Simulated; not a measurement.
Question: The rutherfordium ion Rf5+ is in [Rn] 5f(5/2: 6, 7/2: 7). Calculated with a radial shooting solver on a logarithmic mesh with Libxc functionals: Dirac Kohn-Sham, PBE, spin-unpolarised, spherical densities, finite nucleus; Fermi nuclear charge, rms radius of each element as measured or else 0.836 A^(1/3) + 0.57 fm. Sub-shells are occupied by j as written (lower j first in brackets). One electron is removed from 5f7/2, 5f5/2, 6p1/2, 6p3/2 in turn, with full relaxation. Which removal costs least, and what does each cost?

Answer: 5f7/2 83.326 eV; 5f5/2 86.609 eV; 6p3/2 90.008 eV; 6p1/2 113.53 eV. The 5f7/2 electron leaves first.

Run times: 5 timed runs behind this took 0.26 s of wall time each, on one thread (processor not recorded).
